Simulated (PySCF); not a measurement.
Intended: BrZn (SMILES [Zn][Br]), doublet, geometry from GFN2-xTB (such geometries of metal compounds can be far from the true shape) (the spin is typed, not shown lowest), PySCF with PBE0/cc-pVDZ, IEF-PCM(water).

PySCF was given this input:
```python
from pyscf import gto, scf, dft, solvent

mol = gto.Mole()
mol.atom = '''
    Zn   -0.000000   -0.000000   -1.315299
    Br    0.000000    0.000000    1.127399
'''
mol.basis = 'cc-pvdz'
mol.charge = 0
mol.spin = 1
mol.verbose = 4
mol.build()

mf = dft.UKS(mol)
mf.xc = 'pbe0'
mf = mf.PCM()
mf.with_solvent.method = 'IEF-PCM'
mf.with_solvent.eps = 1.78
mf.kernel()
```

What the program printed (banner, timings and long lists left out):

```
PySCF version 2.14.0

[INPUT] verbose = 4
[INPUT] num. atoms = 2
[INPUT] num. electrons = 65
[INPUT] charge = 0
[INPUT] spin (= nelec alpha-beta = 2S) = 1
[INPUT] symmetry False subgroup None
[INPUT] Mole.unit = angstrom
[INPUT] Symbol           X                Y                Z      unit          X                Y                Z       unit  Magmom
[INPUT]  1 Zn     0.000000000000   0.000000000000  -1.315299000000 AA    0.000000000000   0.000000000000  -2.485554881914 Bohr   0.0
[INPUT]  2 Br     0.000000000000   0.000000000000   1.127399000000 AA    0.000000000000   0.000000000000   2.130475343109 Bohr   0.0

nuclear repulsion = 227.468181275786
number of shells = 13
number of NR pGTOs = 199
number of NR cGTOs = 70
basis = cc-pvdz
ecp = {}

******** <class 'pyscf.solvent._attach_solvent.PCMUKS'> ********
method = PCMUKS
initial guess = minao
damping factor = 0
level_shift factor = 0
DIIS = <class 'pyscf.scf.diis.CDIIS'>
diis_start_cycle = 1
diis_space = 8
diis_damp = 0
SCF conv_tol = 1e-09
SCF conv_tol_grad = None
SCF max_cycles = 50
direct_scf = True
direct_scf_tol = 1e-13
number electrons alpha = 33  beta = 32
XC library pyscf.dft.libxc version 7.1.2
    S. Lehtola, C. Steigemann, M. J. T. Oliveira, and M. A. L. Marques,  SoftwareX 7, 1–5 (2018)
XC functionals = pbe0
    C. Adamo and V. Barone,  J. Chem. Phys. 110, 6158 (1999)
    M. Ernzerhof and G. E. Scuseria,  J. Chem. Phys. 110, 5029 (1999)
radial grids:
    Treutler-Ahlrichs [JCP 102, 346 (1995); DOI:10.1063/1.469408] (M4) radial grids

becke partition: Becke, JCP 88, 2547 (1988); DOI:10.1063/1.454033
pruning grids: <function nwchem_prune>
grids dens level: 3
symmetrized grids: False
atomic radii adjust function: <function treutler_atomic_radii_adjust>
small_rho_cutoff = 0
******** <class 'pyscf.solvent.pcm.PCM'> (In testing) ********

WARN: PCM is an experimental feature. It is still in testing.
Features and APIs may be changed in the future.

lebedev_order = 29 (302 grids per sphere)
eps = 1.78
frozen = False
Set gradient conv threshold to 3.16228e-05
tot grids = 41064
PCM E_diel = -0.0012780215505268
Solvent Energy = -0.0012780215505268
init E= -4351.63737112287

PCM E_diel = -0.020012376604154
Solvent Energy = -0.020012376604154
cycle= 1 E= -4352.98935168385  delta_E= -1.35  |g|= 0.416  |ddm|= 0.968
PCM E_diel = -0.00232856016877679
Solvent Energy = -0.00232856016877679
cycle= 2 E= -4352.91188008141  delta_E= 0.0775  |g|= 0.79  |ddm|= 0.819
PCM E_diel = -0.00818681942024441
Solvent Energy = -0.00818681942024441
cycle= 3 E= -4353.04487585692  delta_E= -0.133  |g|= 0.0413  |ddm|= 0.463
PCM E_diel = -0.00979192828612653
Solvent Energy = -0.00979192828612653
cycle= 4 E= -4353.04596157699  delta_E= -0.00109  |g|= 0.016  |ddm|= 0.0692
PCM E_diel = -0.00940244745235402
Solvent Energy = -0.00940244745235402
cycle= 5 E= -4353.04612218089  delta_E= -0.000161  |g|= 0.00385  |ddm|= 0.028
PCM E_diel = -0.00941273148145678
Solvent Energy = -0.00941273148145678
cycle= 6 E= -4353.04613290931  delta_E= -1.07e-05  |g|= 0.000623  |ddm|= 0.0112
PCM E_diel = -0.00940699392762416
Solvent Energy = -0.00940699392762416
cycle= 7 E= -4353.04613318944  delta_E= -2.8e-07  |g|= 0.000218  |ddm|= 0.00168
PCM E_diel = -0.00941100470400448
Solvent Energy = -0.00941100470400448
cycle= 8 E= -4353.04613321477  delta_E= -2.53e-08  |g|= 4.6e-05  |ddm|= 0.000364
PCM E_diel = -0.00941062479039495
Solvent Energy = -0.00941062479039495
cycle= 9 E= -4353.04613321717  delta_E= -2.4e-09  |g|= 1.5e-05  |ddm|= 0.000101
PCM E_diel = -0.00941087275073726
Solvent Energy = -0.00941087275073726
cycle= 10 E= -4353.04613321753  delta_E= -3.6e-10  |g|= 3.15e-06  |ddm|= 4.74e-05
PCM E_diel = -0.00941084027072096
Solvent Energy = -0.00941084027072096
Extra cycle  E= -4353.04613321755  delta_E= -1.09e-11  |g|= 1.57e-06  |ddm|= 1.08e-05
converged SCF energy = -4353.04613321755  <S^2> = 0.75294597  2S+1 = 2.0029438
```

Problem. Diagnose this run.

Solution. The optical dielectric constant of water was typed for the static one. The run ends without an error, but with the wrong result: -4353.04613 Eh against -4353.06410 Eh for the correct input (11.27 kcal/mol). Mend: 78.3553.
```diff
 mf.with_solvent.method = 'IEF-PCM'
-mf.with_solvent.eps = 1.78
+mf.with_solvent.eps = 78.3553
 mf.kernel()
```
